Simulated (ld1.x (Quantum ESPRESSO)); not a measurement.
**Pb: ultrasoft pseudisation with PBEsol, scalar-relativistic reference atom.**

* Element: Pb
* Generator: ld1.x (Quantum ESPRESSO) 7.5
* Type: ultrasoft
* Functional: PBEsol
* Relativity: scalar-relativistic
* Frozen core: [Xe] 4f14 5d10
* Valence charge: 4
* Reference configuration: 6s2 6p2
* Partial waves: 6s (bound): rcut 1.95, rcutus 2.30 bohr; 6s channel at 1.8 Ry: rcut 1.95, rcutus 2.30 bohr; 6p (bound): rcut 2.35, rcutus 2.70 bohr; 6p channel at 0.35 Ry: rcut 2.35, rcutus 2.70 bohr; 6d channel at -0.1 Ry: rcut 1.85, rcutus 2.45 bohr
* Local potential: all-electron potential smoothed inside 1.85 bohr (lloc = -2)
* Core correction: a·sin(br)/r model core, default radius (core density twice the valence density)
* Augmentation charge: built from norm-conserving waves at rcut, not smoothed further

All-electron outer shells of the reference configuration (PBEsol, scalar-relativistic, ld1.x):

```csv
shell,level (eV),outermost node (bohr),outermost maximum (bohr)
5p,-85.81,0.49,0.88
5d,-21.16,0.52,1.07
6s,-12.10,1.01,1.95
6p,-3.52,1.18,2.63
```

Results:

| Quantity | Value |
| --- | --- |
| Largest excitation error | -656 meV (all-electron minus pseudo) for 6s1 6p0, out of 7 test configurations |
| Lowest eigenvalue of the overlap operator | -0.12 (d channel); it is negative, so in a basis up to 400 Ry S is not positive definite and the file is unfit for use |

The ghost test of this file was not conclusive. Its overlap operator is not positive definite in a basis up to 400 Ry (lowest eigenvalue d -0.12), so the file is unfit for use: the generalised eigenproblem breaks down once the basis is large enough, and its test numbers describe a broken file.

Generation and tests took about 4.1 s on one core of a shared server CPU.
